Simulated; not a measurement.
Results of a calculation; reference values are marked as such.
All-electron atom: Zn II in [Ar] 3d9 4s2 (not the ground configuration).

Level of theory: Dirac Kohn-Sham, OLYP, spin-unpolarised, spherical densities, finite nucleus; open shells are shared between the two j in proportion to 2j + 1; Fermi nuclear charge, rms radius 3.9283 fm (a radial shooting solver on a logarithmic mesh with Libxc functionals).

Energy parts (eV):
total: -48876.559
kinetic: 49787.227
electron-nucleus: -117451.836
Hartree: 20742.881
exchange-correlation: -1954.830

Orbitals (lengths in bohr, moments of r in powers of bohr; <r^-3> diverges for s and p1/2; r(max) is where P^2 peaks; r(90%) holds 90 % of the orbital's charge):
orbital,occ.,eigenvalue (eV),<1/r>,r(max),<r^-3>,r(90%)
1s1/2,2,-9539.134,30.22,0.03291,-,0.0899
2s1/2,2,-1177.168,6.623,0.1893,-,0.350
2p1/2,2,-1039.000,6.578,0.1502,-,0.321
2p3/2,4,-1015.136,6.421,0.1530,769.3,0.325
3s1/2,2,-146.6869,2.107,0.5872,-,1.01
3p1/2,2,-102.7610,1.978,0.5853,-,1.08
3p3/2,4,-99.6499,1.940,0.5934,101.1,1.09
3d3/2,3.6,-26.7576,1.592,0.5572,10.50,1.43
3d5/2,5.4,-26.3666,1.582,0.5600,10.23,1.44
4s1/2,2,-15.5224,0.5700,1.910,-,3.46
4p1/2,0,-8.8435,0.4329,2.359,-,4.64
4p3/2,0,-8.6990,0.4261,2.393,4.724,4.70

The highest occupied level is 4s1/2 at -15.522 eV. The electron density at the nucleus is 2.508e+04 e/bohr^3.

Run time: the calculation behind this needed 0.11 s of wall time on one thread (processor not recorded).
